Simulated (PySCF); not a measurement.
Isomers of C6H8Ge, mass 153.984 u with the commonest isotopes. Method used: PySCF 2.14.0, PBE0-D3(BJ)/def2-SVP geometry optimisation, gas phase. One conformer each, none proved a minimum here; rigid rotors.

Problem. Order these by rotational constant C, largest first.
A. `[CH2]1C=C[CH2][GeH]1[C]#C`
B. `CC#[C][Ge@@H]([CH3])[C]#C`
C. `[CH2:1]=[CH:2][GeH:3]1[CH:4]=[CH:5][CH:6]=[CH:7]1` with C1–C2–Ge3–C4 -4°
D. `C#CC1=C[CH2][GeH2][CH2]1`

Solution. C (1361 MHz), A (1282 MHz), D (859.4 MHz), B (811.3 MHz).

Problem. Order these by rotational constant A, largest first.
A. `C#[C][Ge@H]([CH3])[C]#CC`
B. `C#CC1=C[CH2][GeH2][CH2]1`
C. `[GeH]1([CH2]C=C[CH2]1)[C]#C`
D. `[CH2:1]=[CH:2][GeH:3]1[CH:4]=[CH:5][CH:6]=[CH:7]1` with C1–C2–Ge3–C4 -4°

Solution. B (5008 MHz), C (3578 MHz), D (3379 MHz), A (2733 MHz).

Problem. Order these by out-of-plane moment Σ m c² = (Ia + Ib − Ic)/2, largest first.
A. `[CH2:1]=[CH:2][GeH:3]1[CH:4]=[CH:5][CH:6]=[CH:7]1` with C1–C2–Ge3–C4 -4°
B. `C#[C][GeH]1[CH2]C=C[CH2]1`
C. `CC#[C][Ge@@H]([CH3])[C]#C`
D. `C#CC1=C[CH2][GeH2][CH2]1`

Solution. B (60.11 u·Å²), A (56.50 u·Å²), C (29.33 u·Å²), D (6.32 u·Å²).

```json
{"SMILES": "C#[C][GeH]1[CH2]C=C[CH2]1", "point group": "Cs", "Ia (u·Å²)": "141.24", "Ib (u·Å²)": "373.30", "Ic (u·Å²)": "394.31", "κ": "-0.94", "μa (D)": "0.35", "μb (D)": "0.00", "μc (D)": "0.14"}
{"SMILES": "C=[CH][GeH]1[CH]=CC=[CH]1", "point group": "C1", "Ia (u·Å²)": "149.56", "Ib (u·Å²)": "334.86", "Ic (u·Å²)": "371.41", "κ": "-0.85", "μa (D)": "0.21", "μb (D)": "0.28", "μc (D)": "0.39"}
{"SMILES": "C#CC1=C[CH2][GeH2][CH2]1", "point group": "Cs", "Ia (u·Å²)": "100.91", "Ib (u·Å²)": "499.81", "Ic (u·Å²)": "588.07", "κ": "-0.93", "μa (D)": "0.48", "μb (D)": "0.27", "μc (D)": "0.00"}
{"SMILES": "C#[C][Ge@H]([CH3])[C]#CC", "point group": "C1", "Ia (u·Å²)": "184.92", "Ib (u·Å²)": "496.65", "Ic (u·Å²)": "622.91", "κ": "-0.79", "μa (D)": "0.99", "μb (D)": "0.29", "μc (D)": "0.62"}
```

Timing: 4 timed runs behind this (PBE0-D3(BJ)/def2-SVP geometry optimisation; inputs of 15 atoms) took 84 s to 4.5 min of wall time each, on one thread of various Arm Neoverse and Intel Xeon processors. The hosts were shared with other jobs, which can slow a run.
